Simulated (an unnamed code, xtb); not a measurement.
**Relative energy of two isomers of C5H8P2Si**

Structure a: `CC1=CP=C([SiH3])P=C1`, a singlet. Structure b: `CC1=PC=CP=C1[SiH3]`, a singlet. Both are isolated molecules in the gas phase, relaxed with B3LYP/def2-SVP.

Quicker runs give these differences E(b) − E(a): GFN2-xTB −1.2 kJ/mol; HF/STO-3G −0.4 kJ/mol (at GFN2-xTB geometries); r2SCAN-D4/def2-SVP +20.7 kJ/mol (at GFN2-xTB geometries).

Problem. Which of the two would you expect CCSD(T)/def2-SVP + ΔMP2/def2-TZVPP electronic energies to favour?

Solution. Structure a; the calculation gives E(b) − E(a) = +23.7 kJ/mol.

The same difference at several levels:

```tsv
level	geometry	E(b) − E(a) (kJ/mol)	departure from the last row (kJ/mol)	job, with rough time for the two
GFN2-xTB	GFN2-xTB	−1.2	−24.9	optimisation
HF/STO-3G	GFN2-xTB	−0.4	−24.1	single point, 0.6 s
r2SCAN-D4/def2-SVP	GFN2-xTB	+20.7	−3.1	single point, 6 s
B3LYP/def2-SVP	B3LYP/def2-SVP	+21.9	−1.8	optimisation, 36 s
HF/def2-SVP	B3LYP/def2-SVP	+30.9	+7.1	part of the CCSD(T) run
MP2/def2-SVP	B3LYP/def2-SVP	+22.7	−1.1	part of the CCSD(T) run
CCSD(T)/def2-SVP	B3LYP/def2-SVP	+21.3	−2.5	single point
CCSD(T)/def2-SVP + ΔMP2/def2-TZVPP	B3LYP/def2-SVP	+23.7		single point, 2.2 min
```

As drawn, both hold the same kinds of bond in the same numbers.

GFN2-xTB, HF/STO-3G find them nearly level. The largest departure from CCSD(T)/def2-SVP + ΔMP2/def2-TZVPP is that of GFN2-xTB, 24.9 kJ/mol. A small imaginary or near-zero mode remains, so no thermal terms are given. The last row adds to CCSD(T) the change of the MP2 difference between the two basis sets, here +2.5 kJ/mol.

The correlated steps freeze 20 core orbitals. Run with the unnamed code, xtb 6.7.1; the last row on 4 threads of Arm Neoverse V1 on a shared host.
